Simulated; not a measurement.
Consider the ligand exchange at the Si–N bond: `N[SiH](O)CO` + H₂S → `OC[SiH](O)S` + NH₃.

Calculated with an electronic-structure code (gas phase, PBE0-D4/def2-TZVP geometries, no zero-point term in ΔE). CBS: MP2 limit from def2 TZ/QZ plus the TZ coupled-cluster correction, frozen cores. This one scheme is used for every species. One conformer a species, not always the lowest.

```csv
species,CCSD(T)/CBS(def2) energy (Eh)
`N[SiH](O)CO`,-536.47284
H₂S,-398.97279
`OC[SiH](O)S`,-878.93882
NH₃,-56.50880
```

(1) Work out ΔE.

Largest T1 diagnostic among the species: 0.011.

## Answers

(1) ΔE = (-878.93882) + (-56.50880) − (-536.47284) − (-398.97279) = -0.00199 Eh = -5.2 kJ/mol.

In def2-TZVPP, CCSD(T) changes the Hartree–Fock value by −7.6 kJ/mol (the triples alone add −2.5 kJ/mol) and MP2 changes it by −11.0 kJ/mol. The D4 term adds −3.0 kJ/mol with B3LYP and −1.6 kJ/mol with PBE0; it sums over pairs of atoms, weighted by their polarisabilities, and B3LYP, whose exchange is more repulsive, gets the larger term.

B3LYP here is the variant with VWN-RPA as its local correlation; programs differ in this.

Wall times of runs on species here (3 to 12 atoms): PBE0-D4/def2-TZVPP single point (4 runs), 0.25 to 3.4 s each; CCSD(T)/def2-TZVPP single point (4 runs), 0.3 s to 3.2 min each. They ran on 2 to 4 threads of AMD EPYC 7R13 or Arm Neoverse V2 (where recorded). Some hosts were shared with other jobs. The program was a development build.
